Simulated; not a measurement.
**Nudged elastic band run: C3H12AlNSi**

Input file:

```yaml
crystal:
  periodic: [false, false, false]
  atoms:
    - { symbol: C, position_ang: [0.593529, 0.966629, 1.8507] }
    - { symbol: C, position_ang: [0.877692, 0.231355, 0.52647] }
    - { symbol: Si, position_ang: [1.237736, -1.624285, 0.821155] }
    - { symbol: Al, position_ang: [-0.601423, 0.397794, -0.781046] }
    - { symbol: C, position_ang: [-0.58992, -0.381869, -2.592438] }
    - { symbol: "N", position_ang: [-2.061082, 1.280061, -0.212648] }
    - { symbol: H, position_ang: [-0.297886, 0.563322, 2.348032] }
    - { symbol: H, position_ang: [1.427384, 0.877946, 2.560374] }
    - { symbol: H, position_ang: [0.419074, 2.037966, 1.688374] }
    - { symbol: H, position_ang: [1.787732, 0.640433, 0.055986] }
    - { symbol: H, position_ang: [1.670175, -2.310156, -0.450273] }
    - { symbol: H, position_ang: [-0.001746, -2.332785, 1.314354] }
    - { symbol: H, position_ang: [2.315077, -1.835544, 1.858345] }
    - { symbol: H, position_ang: [0.238794, -1.089064, -2.712911] }
    - { symbol: H, position_ang: [-0.481985, 0.393709, -3.361643] }
    - { symbol: H, position_ang: [-1.524256, -0.918942, -2.797527] }
    - { symbol: H, position_ang: [-2.901491, 1.401371, -0.760262] }
    - { symbol: H, position_ang: [-2.145004, 1.713159, 0.696757] }
basis:
  gaussian: { orbitals: "6-31G" }
hamiltonian:
  xc: pbe0
  dispersion: d4
neb:
  order_check: false
  images: 7
  f_tol: 0.03
  max_iterations: 19
  final_atoms:
    - { symbol: C, position_ang: [0.60116814, 0.98098193, 1.83960032] }
    - { symbol: C, position_ang: [0.87753748, 0.23688619, 0.51881398] }
    - { symbol: Si, position_ang: [1.24924605, -1.6142669, 0.82584345] }
    - { symbol: Al, position_ang: [-0.6138084, 0.38472395, -0.77731999] }
    - { symbol: C, position_ang: [-0.5891424, -0.3680021, -2.59906908] }
    - { symbol: "N", position_ang: [-2.0894421, 1.22840917, -0.19141667] }
    - { symbol: H, position_ang: [-0.28368732, 0.57671214, 2.34793272] }
    - { symbol: H, position_ang: [1.44161477, 0.90234867, 2.54268017] }
    - { symbol: H, position_ang: [0.41934936, 2.05003032, 1.67043243] }
    - { symbol: H, position_ang: [1.78098161, 0.64700014, 0.03681457] }
    - { symbol: H, position_ang: [1.67052837, -2.30892525, -0.44462369] }
    - { symbol: H, position_ang: [0.01798629, -2.32257375, 1.33909012] }
    - { symbol: H, position_ang: [2.33797641, -1.81323663, 1.85316687] }
    - { symbol: H, position_ang: [0.05638128, -1.25312155, -2.6491769] }
    - { symbol: H, position_ang: [-0.20581735, 0.36017193, -3.32615385] }
    - { symbol: H, position_ang: [-1.59448099, -0.66139486, -2.92432057] }
    - { symbol: H, position_ang: [-2.17781852, 1.65133831, 0.7223286] }
    - { symbol: H, position_ang: [-2.93617268, 1.3340183, -0.7328235] }
  initial_path:
    images:
      - { positions_ang: [[0.593529, 0.966629, 1.8507], [0.877692, 0.231355, 0.52647], [1.237736, -1.624285, 0.821155], [-0.601423, 0.397794, -0.781046], [-0.58992, -0.381869, -2.592438], [-2.061082, 1.280061, -0.212648], [-0.297886, 0.563322, 2.348032], [1.427384, 0.877946, 2.560374], [0.419074, 2.037966, 1.688374], [1.787732, 0.640433, 0.055986], [1.670175, -2.310156, -0.450273], [-0.001746, -2.332785, 1.314354], [2.315077, -1.835544, 1.858345], [0.238794, -1.089064, -2.712911], [-0.481985, 0.393709, -3.361643], [-1.524256, -0.918942, -2.797527], [-2.901491, 1.401371, -0.760262], [-2.145004, 1.713159, 0.696757]] }
      - { positions_ang: [[0.59450616, 0.9293841, 1.85980483], [0.86981004, 0.21958065, 0.53027157], [1.23254967, -1.62466111, 0.81050022], [-0.60847031, 0.38544152, -0.76518439], [-0.58672241, -0.39802337, -2.58351538], [-2.12299395, 1.26463156, -0.19619899], [-0.29867019, 0.51934766, 2.35459129], [1.43648337, 0.85924515, 2.55615503], [0.39730398, 2.017179, 1.70661241], [1.77261111, 0.65138661, 0.06539423], [1.64171877, -2.29355274, -0.45885061], [0.02737585, -2.32445416, 1.33784296], [2.32654403, -1.80836078, 1.81142941], [0.2782473, -1.03871576, -2.69932904], [-0.54299676, 0.38220326, -3.34286515], [-1.48220633, -0.98417247, -2.75987489], [-2.6874949, 1.54893041, -0.44804779], [-2.28519544, 1.70571047, 0.2730633]] }
      - { positions_ang: [[0.59548333, 0.89213919, 1.86890965], [0.86192808, 0.2078063, 0.53407314], [1.22736335, -1.62503722, 0.79984544], [-0.61551763, 0.37308904, -0.74932277], [-0.58352481, -0.41417774, -2.57459276], [-2.1849059, 1.24920211, -0.17974998], [-0.29945437, 0.47537332, 2.36115059], [1.44558274, 0.84054431, 2.55193605], [0.37553396, 1.99639201, 1.72485082], [1.75749022, 0.66234021, 0.07480245], [1.61326255, -2.27694949, -0.46742823], [0.05649769, -2.31612332, 1.36133192], [2.33801106, -1.78117756, 1.76451381], [0.3177006, -0.98836751, -2.68574707], [-0.60400852, 0.37069753, -3.3240873], [-1.44015665, -1.04940293, -2.72222277], [-2.47349881, 1.69648983, -0.13583358], [-2.42538689, 1.69826193, -0.1506304]] }
      - { positions_ang: [[0.59646049, 0.85489429, 1.87801448], [0.85404612, 0.19603195, 0.53787471], [1.22217702, -1.62541333, 0.78919067], [-0.62256494, 0.36073655, -0.73346116], [-0.58032722, -0.43033211, -2.56567014], [-2.24681786, 1.23377267, -0.16330097], [-0.30023856, 0.43139898, 2.36770988], [1.45468211, 0.82184346, 2.54771708], [0.35376394, 1.97560501, 1.74308924], [1.74236933, 0.67329382, 0.08421068], [1.58480632, -2.26034623, -0.47600584], [0.08561954, -2.30779248, 1.38482088], [2.34947809, -1.75399434, 1.71759822], [0.3571539, -0.93801927, -2.67216511], [-0.66502027, 0.35919179, -3.30530945], [-1.39810698, -1.1146334, -2.68457066], [-2.25950271, 1.84404924, 0.17638062], [-2.56557833, 1.6908134, -0.5743241]] }
      - { positions_ang: [[0.59743766, 0.81764938, 1.88711931], [0.84616416, 0.1842576, 0.54167628], [1.21699069, -1.62578944, 0.77853589], [-0.62961225, 0.34838407, -0.71759955], [-0.57712963, -0.44648648, -2.55674753], [-2.30872981, 1.21834322, -0.14685197], [-0.30102275, 0.38742464, 2.37426918], [1.46378147, 0.80314262, 2.5434981], [0.33199392, 1.95481801, 1.76132765], [1.72724844, 0.68424743, 0.0936189], [1.5563501, -2.24374297, -0.48458346], [0.11474139, -2.29946164, 1.40830983], [2.36094512, -1.72681111, 1.67068262], [0.3966072, -0.88767103, -2.65858314], [-0.72603203, 0.34768605, -3.2865316], [-1.35605731, -1.17986387, -2.64691855], [-2.04550661, 1.99160866, 0.48859483], [-2.70576977, 1.68336486, -0.9980178]] }
      - { positions_ang: [[0.59837028, 0.85848252, 1.87523956], [0.85400749, 0.19741475, 0.5359607], [1.22505453, -1.6229088, 0.79036278], [-0.62566129, 0.35746904, -0.73252966], [-0.58013282, -0.42686538, -2.56732791], [-2.25390788, 1.22085971, -0.15799314], [-0.29668889, 0.43474651, 2.36768506], [1.4582398, 0.82794413, 2.54329362], [0.35383278, 1.97862109, 1.73860385], [1.74068173, 0.67493561, 0.07941782], [1.58489467, -2.26003854, -0.47459352], [0.09055261, -2.30523967, 1.39100491], [2.35520294, -1.74841749, 1.71630369], [0.31155072, -0.97903366, -2.65623158], [-0.59597836, 0.35080752, -3.29643716], [-1.41566323, -1.05024662, -2.71626905], [-2.07858459, 1.90654107, 0.54702827], [-2.7633705, 1.59602822, -0.93171923]] }
      - { positions_ang: [[0.5993029, 0.89931566, 1.86335982], [0.86185082, 0.2105719, 0.53024513], [1.23311837, -1.62002817, 0.80218967], [-0.62171033, 0.36655401, -0.74745977], [-0.58313602, -0.40724429, -2.5779083], [-2.19908595, 1.2233762, -0.16913432], [-0.29235503, 0.48206839, 2.36110095], [1.45269812, 0.85274565, 2.54308914], [0.37567164, 2.00242417, 1.71588004], [1.75411502, 0.66562378, 0.06521674], [1.61343923, -2.27633411, -0.46460358], [0.06636384, -2.3110177, 1.37369998], [2.34946076, -1.77002387, 1.76192475], [0.22649424, -1.07039629, -2.65388002], [-0.46592469, 0.35392899, -3.30634272], [-1.47526915, -0.92062937, -2.78561956], [-2.11166256, 1.82147349, 0.60546172], [-2.82097122, 1.50869158, -0.86542065]] }
      - { positions_ang: [[0.60023552, 0.94014879, 1.85148007], [0.86969415, 0.22372904, 0.52452956], [1.24118221, -1.61714753, 0.81401656], [-0.61775936, 0.37563898, -0.76238988], [-0.58613921, -0.38762319, -2.58848869], [-2.14426403, 1.22589268, -0.1802755], [-0.28802118, 0.52939026, 2.35451684], [1.44715645, 0.87754716, 2.54288466], [0.3975105, 2.02622724, 1.69315624], [1.76754832, 0.65631196, 0.05101565], [1.6419838, -2.29262968, -0.45461363], [0.04217506, -2.31679573, 1.35639505], [2.34371859, -1.79163025, 1.80754581], [0.14143776, -1.16175892, -2.65152846], [-0.33587102, 0.35705046, -3.31624828], [-1.53487507, -0.79101212, -2.85497007], [-2.14474054, 1.7364059, 0.66389516], [-2.87857195, 1.42135494, -0.79912208]] }
      - { positions_ang: [[0.60116814, 0.98098193, 1.83960032], [0.87753748, 0.23688619, 0.51881398], [1.24924605, -1.6142669, 0.82584345], [-0.6138084, 0.38472395, -0.77731999], [-0.5891424, -0.3680021, -2.59906908], [-2.0894421, 1.22840917, -0.19141667], [-0.28368732, 0.57671214, 2.34793272], [1.44161477, 0.90234867, 2.54268017], [0.41934936, 2.05003032, 1.67043243], [1.78098161, 0.64700014, 0.03681457], [1.67052837, -2.30892525, -0.44462369], [0.01798629, -2.32257375, 1.33909012], [2.33797641, -1.81323663, 1.85316687], [0.05638128, -1.25312155, -2.6491769], [-0.20581735, 0.36017193, -3.32615385], [-1.59448099, -0.66139486, -2.92432057], [-2.17781852, 1.65133831, 0.7223286], [-2.93617268, 1.3340183, -0.7328235]] }
```

Run as:

```bash
$ dft run input.yaml --threads 1 --pin off --max-ram 2048MiB --backend cpu --events-out ev --progress --plain --runs-dir out
```

Output, in part (warnings, iteration lines):

```
NEB end point (image 0): max|allowed force component| = 1.097e-2 eV/Å (the criterion of neb.relax_end_points is 1.000e-2)
NEB end point (image 8): max|allowed force component| = 7.463e-3 eV/Å (the criterion of neb.relax_end_points is 1.000e-2)
NEB iter   1: max|band force component| = 5.082e3 eV/Å  barrier→ = 288.2578 eV  barrier← = 288.2596 eV  Δτ_max = 0.2000 Å  (240 SCF iters)
NEB iter   2: max|band force component| = 9.709e1 eV/Å  barrier→ = 28.0374 eV  barrier← = 28.0392 eV  Δτ_max = 0.2000 Å  (187 SCF iters)
NEB iter   3: max|band force component| = 8.939e1 eV/Å  barrier→ = 22.2427 eV  barrier← = 22.2444 eV  Δτ_max = 0.1928 Å  (180 SCF iters)
NEB iter   4: max|band force component| = 8.008e1 eV/Å  barrier→ = 18.9127 eV  barrier← = 18.9144 eV  Δτ_max = 0.1996 Å  (175 SCF iters)
NEB iter   5: max|band force component| = 7.506e1 eV/Å  barrier→ = 16.7881 eV  barrier← = 16.7899 eV  Δτ_max = 0.1984 Å  (177 SCF iters)
NEB iter   6: max|band force component| = 6.102e1 eV/Å  barrier→ = 14.4248 eV  barrier← = 14.4265 eV  Δτ_max = 0.1952 Å  (178 SCF iters)
NEB iter   7: max|band force component| = 2.311e1 eV/Å  barrier→ = 12.0883 eV  barrier← = 12.0900 eV  Δτ_max = 0.1963 Å  (180 SCF iters)
NEB iter   8: max|band force component| = 3.809e1 eV/Å  barrier→ = 11.8267 eV  barrier← = 11.8284 eV  Δτ_max = 0.1015 Å  (180 SCF iters)
NEB iter   9: max|band force component| = 2.475e1 eV/Å  barrier→ = 9.2209 eV  barrier← = 9.2227 eV  Δτ_max = 0.1008 Å  (181 SCF iters)
NEB iter  10: max|band force component| = 1.505e1 eV/Å  barrier→ = 6.9405 eV  barrier← = 6.9422 eV  Δτ_max = 0.1040 Å  (180 SCF iters)
NEB iter  11: max|band force component| = 8.375e0 eV/Å  barrier→ = 4.8423 eV  barrier← = 4.8440 eV  Δτ_max = 0.1014 Å  (183 SCF iters)
NEB iter  12: max|band force component| = 6.735e0 eV/Å  barrier→ = 3.8737 eV  barrier← = 3.8754 eV  Δτ_max = 0.2000 Å  (179 SCF iters)
NEB iter  13: max|band force component| = 5.768e0 eV/Å  barrier→ = 2.4070 eV  barrier← = 2.4088 eV  Δτ_max = 0.2000 Å  (181 SCF iters)
NEB iter  14: max|band force component| = 5.232e0 eV/Å  barrier→ = 1.3439 eV  barrier← = 1.3456 eV  Δτ_max = 0.2000 Å  (182 SCF iters)
NEB iter  15: max|band force component| = 4.259e0 eV/Å  barrier→ = 0.5735 eV  barrier← = 0.5752 eV  Δτ_max = 0.1975 Å  (176 SCF iters)
NEB iter  16: max|band force component| = 3.251e0 eV/Å  barrier→ = 0.4724 eV  barrier← = 0.4741 eV  Δτ_max = 0.1794 Å  (179 SCF iters)
NEB iter  17: max|band force component| = 1.096e0 eV/Å  barrier→ = 0.4471 eV  barrier← = 0.4488 eV  Δτ_max = 0.0520 Å  (176 SCF iters)
NEB iter  18: max|band force component| = 5.942e-1 eV/Å  barrier→ = 0.4452 eV  barrier← = 0.4469 eV  Δτ_max = 0.1753 Å  (167 SCF iters)
NEB iter  19: max|band force component| = 1.437e0 eV/Å  barrier→ = 0.4466 eV  barrier← = 0.4484 eV  Δτ_max = 0.0668 Å  (167 SCF iters)
Error: NEB band did not converge after 19 iterations: max|band force component| = 1.44e0 eV/Å (threshold 3.0e-2); raise `neb.max_iterations` in a new run, which can start from the last band evaluated (`neb.initial_path`, with `crystal.atoms` and `neb.final_atoms` set to its first and last images), …
```

It did not converge within its limit. The band didn't meet its force threshold, so its energies are provisional: the largest band force was still 1.44 eV/Å, and over the last iterations the top stayed at 0.45 eV. Limits of this set-up: no polarisation functions.

Final band (atoms are numbered from 1 in the order of the input):

```json
{"image": "0", "path coordinate (Å)": "0.00", "energy (eV)": "0.00", "dihedral C5–Al4–N6–H17 (°)": "1"}
{"image": "1", "path coordinate (Å)": "0.57", "energy (eV)": "0.05", "dihedral C5–Al4–N6–H17 (°)": "20"}
{"image": "2", "path coordinate (Å)": "1.14", "energy (eV)": "0.29", "dihedral C5–Al4–N6–H17 (°)": "54"}
{"image": "3", "path coordinate (Å)": "1.70", "energy (eV)": "0.42", "dihedral C5–Al4–N6–H17 (°)": "74"}
{"image": "4", "path coordinate (Å)": "2.27", "energy (eV)": "0.45", "dihedral C5–Al4–N6–H17 (°)": "103"}
{"image": "5", "path coordinate (Å)": "2.84", "energy (eV)": "0.26", "dihedral C5–Al4–N6–H17 (°)": "130"}
{"image": "6", "path coordinate (Å)": "3.41", "energy (eV)": "0.07", "dihedral C5–Al4–N6–H17 (°)": "157"}
{"image": "7", "path coordinate (Å)": "3.98", "energy (eV)": "0.00", "dihedral C5–Al4–N6–H17 (°)": "180"}
{"image": "8", "path coordinate (Å)": "4.54", "energy (eV)": "0.00", "dihedral C5–Al4–N6–H17 (°)": "-179"}
```

Run time: 14 min on 1 thread of Arm Neoverse V2 (shared host), peak memory 0.24 GiB.
